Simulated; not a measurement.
Question: Coulomb parameter of the 3d shell of neutral zinc in the model configuration [Ar] 3d8 4s2 4p2, as a second difference U = [E(n + 0.5) + E(n - 0.5) - 2 E(n)] / (0.5)^2 with all orbitals relaxed. "Bare": the charge of the atom changes with n. "Screened": the 4p shell takes up the change at fixed total charge, which measures U(3d,3d) + U(4p,4p) - 2 U(3d,4p). All-electron calculation, Dirac Kohn-Sham, PBE, spin-unpolarised, spherical densities, finite nucleus; open shells are shared between the two j in proportion to 2j + 1; Fermi nuclear charge, rms radius 3.9283 fm. Program: a radial shooting solver on a logarithmic mesh with Libxc functionals. Estimate both.

Answer: U(bare) = 16.430 eV, U(screened by 4p) = 7.653 eV, against the Slater integral F0(3d,3d) = 31.536 eV with frozen orbitals. The step up makes a negative ion, whose loosely bound charge lowers the bare value.

Timing: 5 timed runs behind this took 0.14 to 0.15 s of wall time each (median 0.14 s), on one thread (processor not recorded).
